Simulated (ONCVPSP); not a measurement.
Au ONCV: all-electron and pseudo phase curves

```
Element                 : gold
Generator               : ONCVPSP 4.0.1
Type                    : optimised norm-conserving Vanderbilt (ONCV)
Functional              : PBE
Relativity              : fully relativistic
Frozen core             : [Kr] 4d10
Valence charge          : 33
Reference configuration : 4f14 5s2 5p6 5d10 (charge +1)
Partial waves           : 5s: rc 1.60 bohr, ncon 4, nbas 7, qcut 10 1/bohr, 1 projector; 5p: rc 1.05 bohr, ncon 3, nbas 6, qcut 7.8 1/bohr, 2 projectors, debl 0.6 Ha; 5d: rc 1.30 bohr, ncon 5, nbas 8, qcut 8.5 1/bohr, 2 projectors, debl 2.4 Ha; 4f: rc 0.45 bohr, ncon 4, nbas 8, qcut 27.9 1/bohr, 2 projectors, debl 1.8 Ha
Local potential         : polynomial inside 0.45 bohr (lpopt 3, dvloc0 4 Ha)
Core correction         : Teter function fitted to the true core (icmod 2), fcfact 0.55
```

Open shells are filled in proportion to 2j + 1.

In the p channel the program set the typed energies aside and used -2.348, 0.250 Ha (j = l + 1/2; the other j can differ). In the f channel the program set the typed energies aside and used -3.221, 0.250 Ha (j = l + 1/2; the other j can differ).

The phase is arctan(r·R′/R) of the radial function R(r), unwrapped; energies in Ha, scanned from -6 to 5 Ha. A pole is an energy at which the radial function vanishes at the test radius. The pseudo phase is shifted by a multiple of π to meet the all-electron one at the reference energy, and phase errors are pseudo minus all-electron; the curves can meet again beyond the range given. Levels narrower than the energy grid can be missing from the lists of poles.

For each channel, where are the poles, and over which energies does the pseudopotential scatter like the atom?

| channel | radius (bohr) | reference energy (Ha) | poles, all-electron | poles, pseudo | unbroken range about the reference energy with phases within 0.05 rad | phase error 1 Ha above the reference energy (rad) |
| --- | --- | --- | --- | --- | --- | --- |
| s | 1.62 | -4.29 | -3.97 | -3.98, -0.10 | below -2.1 | -0.007 |
| p3/2 | 1.07 | -2.35 | 4.57 | 4.55 | the whole range | +0.000 |
| p1/2 | 1.07 | -2.95 | 2.50 | 2.50 | the whole range | +0.000 |
| d5/2 | 1.32 | -0.54 | 3.43 | 3.44 | the whole range | -0.000 |
| d3/2 | 1.32 | -0.60 | 3.13 | 2.91, 3.17 | below 2.9 | -0.000 |
| f7/2 | 0.46 | -3.22 | none | none | the whole range | +0.000 |
| f5/2 | 0.46 | -3.36 | none | none | the whole range | +0.000 |

Note: ghosts flagged at negative energy: s at -1292.8 eV, p3/2 at -475.9 eV, p1/2 at -360.8 eV, s at -20.5 eV; GHOST(+) flagged for d5/2 at 51.1 eV, d3/2 at 80.2 eV. A true bound ghost makes a file unfit for plane-wave use.

Phases in the f7/2 channel:

| E (Ha) | all-electron | pseudo |
| --- | --- | --- |
| -5.96 | -0.717 | -0.717 |
| -5.40 | -0.775 | -0.775 |
| -4.84 | -0.830 | -0.830 |
| -4.28 | -0.881 | -0.881 |
| -3.72 | -0.929 | -0.929 |
| -3.16 | -0.972 | -0.972 |
| -2.60 | -1.013 | -1.013 |
| -2.04 | -1.050 | -1.050 |
| -1.48 | -1.085 | -1.085 |
| -0.92 | -1.117 | -1.117 |
| -0.36 | -1.147 | -1.148 |
| 0.20 | -1.175 | -1.175 |
| 0.76 | -1.202 | -1.202 |
| 1.32 | -1.226 | -1.226 |
| 1.88 | -1.249 | -1.249 |
| 2.44 | -1.270 | -1.270 |
| 3.00 | -1.290 | -1.290 |
| 3.56 | -1.309 | -1.309 |
| 4.12 | -1.327 | -1.327 |
| 4.68 | -1.344 | -1.344 |

The ONCVPSP run behind this took 13 s (wall time) on one thread (processor not recorded).
